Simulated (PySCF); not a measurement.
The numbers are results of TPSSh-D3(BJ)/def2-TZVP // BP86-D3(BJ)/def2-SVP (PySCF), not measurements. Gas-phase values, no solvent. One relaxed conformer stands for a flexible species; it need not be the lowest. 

Reference species: [Zr(formamidinato)(Cl)3] (neutral, multiplicity 1).

| Quantity | Result |
|---|---|
| charge on the central atom (Mulliken) | 1.41 e |
| HOMO–LUMO gap | 4.44 eV |
| LUMO | -2.69 eV |
| coordination number | 6 |

Changed species: [Zr(formamidinato)(H)3] (X = H; the reference has X = Cl).

### Question
Give the shifts of the charge on the central atom (Mulliken), HOMO–LUMO gap, LUMO and coordination number.

### Answer
the charge on the central atom (Mulliken) drops by 0.47 e, to 0.94 e; the HOMO–LUMO gap increases by 0.13 eV, to 4.57 eV; the LUMO rises by 0.63 eV, to -2.06 eV; the coordination number hardly moves.
